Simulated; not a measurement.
Species: Md70+. Configuration: [Ar] 3d10 4s2 4p1. Calculated with a radial shooting solver on a logarithmic mesh with Libxc functionals: scalar-relativistic Kohn-Sham, PBE, spin-unpolarised, spherical densities, point nucleus.

Radial electron density D(r) = 4 pi r^2 rho(r):

```
   r/bohr * D(r) (the largest magnitude, 198, reaches the edge; | marks zero)
  0.00134 |             *
 0.001523 |                *
 0.001731 |                  *
 0.001952 |                    *
 0.002218 |                       *
 0.002501 |                         *
 0.002842 |                            *
 0.003205 |                               *
 0.003642 |                                 *
 0.004107 |                                    *
 0.004668 |                                      *
 0.005305 |                                       *
 0.005981 |                                        *
 0.006798 |                                         *
 0.007665 |                                         *
 0.008711 |                                        *
 0.009822 |                                      *
  0.01116 |                                     *
  0.01259 |                                   *
  0.01431 |                                   *
  0.01626 |                                   *
  0.01833 |                                    *
  0.02083 |                                       *
  0.02349 |                                           *
   0.0267 |                                                *
   0.0301 |                                                   *
  0.03421 |                                                      *
  0.03858 |                                                      *
  0.04384 |                                                    *
  0.04983 |                                               *
  0.05618 |                                           *
  0.06386 |                                        *
    0.072 |                                        *
  0.08183 |                                          *
  0.09226 |                                             *
   0.1049 |                                               *
   0.1182 |                                             *
   0.1344 |                                       *
   0.1527 |                              *
   0.1722 |                     *
   0.1957 |             *
   0.2207 |         *
   0.2508 |      *
   0.2828 |    *
   0.3214 |  *
   0.3624 | *
   0.4118 |*
   0.4681 *
   0.5278 *
   0.5998 *
   0.6763 *
   0.7686 *
```

D(r) has 3 maxima, at r = 0.00691, 0.0365, 0.105 bohr, and minima at 0.0150, 0.0681 bohr, inside which lie 1.83, 10.76 electrons.

Time and hardware: the calculation behind this needed 0.12 s of wall time on one thread (processor not recorded).
